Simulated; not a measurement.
Co4+, 23 electrons, occupied as [Ar] 3d5. All-electron calculation, Dirac Kohn-Sham, LDA (Slater exchange, Perdew-Wang correlation), spin-unpolarised, spherical densities, finite nucleus; open shells are shared between the two j in proportion to 2j + 1; Fermi nuclear charge, rms radius 3.7875 fm. Program: a radial shooting solver on a logarithmic mesh with Libxc functionals.

Normalised radial functions P(r) = r R(r) (large component), r in bohr:

```
   r/bohr * 2p1/2, o 3s1/2, + 3d3/2 (the largest magnitude, 2.05, reaches the edge; | marks zero, & curves that meet)
 0.002114                             &o
 0.002753                             &o
 0.003585                             &o
 0.004668                             & o
 0.006029                             & o
 0.007851                             +* o
  0.01022                             +* o
  0.01321                             +*  o
   0.0172                             + *  o
  0.02239                             +  * o
  0.02916                             +    &
  0.03766                             +    o *
  0.04904                             +   o     *
  0.06386                             +o            *
  0.08315                           o |+                 *
   0.1074                        o    |+                     *
   0.1399                     o       |  +                      *
   0.1821                    o        |   +                      *
   0.2371                      o      |     +                 *
   0.3063                            o|        +         *
   0.3989                             |       o   &
   0.5194                             |     *      + o
   0.6709                             | *           +  o
   0.8736                             |*           +o
    1.138                             *        o+
    1.481                             *   o  +
    1.913                             *o  +
    2.491                             & +
    3.244                             &
    4.224                             &
    5.457                             &
    7.106                             &
```

2p1/2: eigenvalue -842.46 eV, 0 radial nodes, <r> = 0.223 bohr, 90 % of the charge inside 0.366 bohr. 3s1/2: eigenvalue -162.09 eV, 2 radial nodes at r = 0.0732, 0.313 bohr, <r> = 0.762 bohr, 90 % of the charge inside 1.14 bohr. 3d3/2: eigenvalue -66.399 eV, 0 radial nodes, <r> = 0.876 bohr, 90 % of the charge inside 1.45 bohr.

Run time: the calculation behind this took 0.12 s on one thread (processor not recorded).
